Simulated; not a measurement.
Consider the formal exchange of groups at the In–O bond: `CC[O][InH2]` + `NCB[TeH]` → `[InH2][BH][TeH]` + `CCOCN`.

Gas-phase electronic energies from the program, PBE0-D4/def2-TZVP geometries. CCSD(T)/CBS is the MP2 limit (def2-TZVPP, def2-QZVPP) plus CCSD(T) − MP2 in def2-TZVPP, frozen cores. DFT in def2-TZVPP. def2 core potentials past Kr. For In, Te outer-core shells are correlated without core-valence functions, which leaves a few kJ/mol of doubt a bond. Each species was taken in one conformer, which may not be the lowest.

```csv
level,ΔE (kJ/mol)
PBE0,54.0
HF/def2-TZVPP,55.5
MP2/def2-TZVPP,64.8
CCSD/CBS(def2),67.0
```

What does CCSD(T)/CBS give? (Best estimate.)

Computed: +67.8 kJ/mol. The listed levels differ from it by -13.8, -12.3, -3.0, -0.8 kJ/mol.

Largest T1 diagnostic among the species: 0.016.

The D4 term adds +4.2 kJ/mol with B3LYP and +2.1 kJ/mol with PBE0; it sums over pairs of atoms, weighted by their polarisabilities, and B3LYP, whose exchange is more repulsive, gets the larger term. From PBE to PBE0 (25 % exact exchange), in def2-TZVPP and without D4, ΔE moves by −4.0 kJ/mol.

B3LYP here is the variant with VWN-RPA as its local correlation; programs differ in this.

CCSD(T)/CBS has its own doubt, a few kJ/mol and more with outer-core shells, so smaller differences from it don't rank the levels.

Wall-clock times of runs on species here (7 to 14 atoms): PBE0-D4/def2-TZVPP single point (4 runs), 2.5 to 4.4 s each on 2 to 4 threads; PBE0-D4/def2-TZVP vibrational analysis (2 runs), 1.8 to 5.3 min each on 2 threads. They ran on Arm Neoverse V1 or Arm Neoverse V2 (where recorded). Some hosts were shared, so the times are rough. The program was a development build.
